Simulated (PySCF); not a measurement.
Electron correlation in Zr (zirconium, neutral)

[Kr] 4d2 5s2, high-spin 3F determinant. All numbers are calculated (PySCF 2.14, scalar relativity by spin-free X2C-1e, in x2c-TZVPPall (8s6p6d2f1g, 79 functions)). Frozen: [Ar] 3d10; 12 electrons correlated.

```csv
level,correlation energy (mhartree)
CCSD,-287.46
(T),-11.05
CCSD(T),-298.51
```

Diagnostics: T1 = 0.023, D1 = 0.0947, largest double amplitude 0.079.

Is a single reference adequate?

Mostly. T1 lies below 0.03, but a double amplitude of this size points to a near-degeneracy that CCSD handles and MP2 describes poorly.

This basis was not built for core-valence correlation, so the inner-shell part is incomplete.
